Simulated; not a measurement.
CH₅AlClN (`C[NH][AlH][Cl]`). Charge 0, multiplicity 1.

Z-matrix (Å, degrees):
```
C
N 1 1.449
H 1 1.096 2 112.1
H 1 1.096 2 112.1 3 121.4
H 1 1.092 2 109.8 3 -119.3
Al 2 1.758 1 129.6 3 119.3
H 2 1.010 1 112.1 3 -60.7
Cl 6 2.100 2 117.6 1 0.0
H 6 1.571 2 121.4 1 -180.0
```

(1) What are the harmonic wavenumbers in cm⁻¹ at PBE0-D4/def2-TZVP (finite differences of forces, unscaled)? (Best estimate.)

(2) Is this a minimum?

(3) Give the ideal-gas thermochemistry at 298.15 K and 1 bar (rigid rotor, harmonic oscillator; point group Cs, symmetry number 1).

Results:

(1) Computed: 114, 151, 179, 326, 457, 506, 530, 616, 770, 1085, 1143, 1159, 1399, 1459, 1490, 1514, 1982, 3016, 3064, 3120, 3599.

(2) Yes, all 21 modes are real.

(3) Zero-point energy 165.6 kJ/mol; H(298) − E = 184.2 kJ/mol; entropy 328.0 J/(mol·K), of which translation 165.5, rotation 110.8, vibration 51.7; G(298) − E = 86.4 kJ/mol.

Wall-clock times of runs on this molecule (9 atoms): PBE0-D4/def2-TZVP relaxation, 48 s; PBE0-D4/def2-TZVP vibrational analysis, 4.2 min. They ran on 2 threads (processor not recorded). The program was a development build.
